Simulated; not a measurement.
Lr+, 102 electrons, occupied as [Rn] 5f14 7p2 (not the ground configuration).

All-electron calculation, Dirac Kohn-Sham, LDA (Slater exchange, Perdew-Wang correlation), spin-unpolarised, spherical densities, point nucleus; open shells fill j = l - 1/2 first. Program: a radial shooting solver on a logarithmic mesh with Libxc functionals.

Energy parts (eV):
total: -1027681.29
kinetic: 1366157.08
electron-nucleus: -2753536.51
Hartree: 375387.55
exchange-correlation: -15689.40

Orbitals (lengths in bohr, moments of r in powers of bohr; r(max) is where P^2 peaks):
orbital  occ.  eigenvalue (eV)    r(max)
1s1/2       2        -153747.1  0.006456
2s1/2       2        -30043.22   0.04034
2p1/2       2        -29053.15   0.02770
2p3/2       4        -22214.10   0.03821
3s1/2       2        -7850.294    0.1149
3p1/2       2        -7404.427    0.1056
3p3/2       4        -5782.344    0.1262
3d3/2       4        -5116.762   0.09606
3d5/2       6        -4813.418    0.1013
4s1/2       2        -2131.962    0.2546
4p1/2       2        -1925.640    0.2498
4p3/2       4        -1479.213    0.2885
4d3/2       4        -1164.442    0.2747
4d5/2       6        -1086.890    0.2852
4f5/2       6        -671.7024    0.2363
4f7/2       8        -649.7769    0.2407
5s1/2       2        -507.2306    0.5144
5p1/2       2        -420.7983    0.5237
5p3/2       4        -301.4460    0.5998
5d3/2       4        -177.9027    0.6307
5d5/2       6        -160.5052    0.6541
5f5/2       6         -23.4661    0.7565
5f7/2       8         -20.8010    0.7732
6s1/2       2         -81.2621     1.071
6p1/2       2         -55.0077     1.155
6p3/2       4         -36.3029     1.378
7p1/2       2          -8.4926     3.283
7p3/2       0          -6.7020     3.949

The highest occupied level is 7p1/2 at -8.493 eV. The density falls to 0.001 e/bohr^3 at r = 4.99 bohr.

The calculation behind this took 0.22 s (wall time) on one thread of Arm Neoverse V2. The host was shared, so the time is rough.
